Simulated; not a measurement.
Values are calculated unless marked as measured or tabulated.
Species: Ce XV. Configuration: [Ar] 3d10 4s2 4p4 4d10 (not the ground configuration).

Code: a radial shooting solver on a logarithmic mesh with Libxc functionals. Model: Dirac Kohn-Sham, PBE, spin-unpolarised, spherical densities, point nucleus; open shells fill j = l - 1/2 first.

Energy parts (eV):
part                      energy
total                 -239325.47
kinetic                256893.22
electron-nucleus      -570917.92
Hartree                 80152.18
exchange-correlation    -5452.94

Orbitals (lengths in bohr, moments of r in powers of bohr; r(90%) holds 90 % of the orbital's charge):
orbital	occ.	eigenvalue (eV)	r(90%)	<r^4>	<r^2>	<1/r>	small-component weight
1s1/2	2	-40521.62	0.0443	1.775e-06	0.0008206	63.36	4.61e-02
2s1/2	2	-6717.812	0.163	0.0002919	0.01300	14.94	1.00e-02
2p1/2	2	-6358.836	0.145	0.0001836	0.009528	14.92	1.01e-02
2p3/2	4	-5911.816	0.153	0.0002289	0.01079	13.51	9.45e-03
3s1/2	2	-1659.555	0.408	0.01181	0.08829	5.400	3.08e-03
3p1/2	2	-1507.524	0.402	0.01097	0.08315	5.313	3.02e-03
3p3/2	4	-1419.351	0.419	0.01295	0.09060	4.963	2.85e-03
3d3/2	4	-1153.710	0.392	0.009863	0.07406	4.828	2.73e-03
3d5/2	6	-1134.747	0.397	0.01038	0.07616	4.739	2.68e-03
4s1/2	2	-537.0967	0.888	0.2702	0.4350	2.296	1.00e-03
4p1/2	2	-479.4616	0.917	0.3044	0.4569	2.205	9.44e-04
4p3/2	2	-459.0626	0.950	0.3501	0.4908	2.095	8.95e-04
4d3/2	4	-363.2917	1.02	0.4535	0.5446	1.919	7.75e-04
4d5/2	6	-359.4525	1.03	0.4718	0.5559	1.893	7.63e-04
4f5/2	0	-247.4294	1.16	0.7283	0.6511	1.592	5.49e-04
4f7/2	0	-246.8061	1.16	0.7377	0.6557	1.585	5.45e-04
5s1/2	0	-245.7458	1.71	3.784	1.671	1.127	3.74e-04
5p1/2	0	-223.8752	1.79	4.555	1.828	1.073	3.49e-04
5p3/2	0	-217.8178	1.84	5.052	1.927	1.037	3.37e-04
5d3/2	0	-182.1044	2.02	7.326	2.302	0.9440	2.94e-04
5d5/2	0	-180.9366	2.04	7.520	2.333	0.9361	2.91e-04

The highest occupied level is 4d5/2 at -359.45 eV. The density falls to 0.001 e/bohr^3 at r = 1.81 bohr. Summed over all electrons, <r^2> = 9.827 bohr^2, which gives a Langevin (diamagnetic) susceptibility term of -7.78 x 10^-6 cm^3/mol.

Timing: the calculation behind this needed 0.18 s of wall time on one thread (processor not recorded).
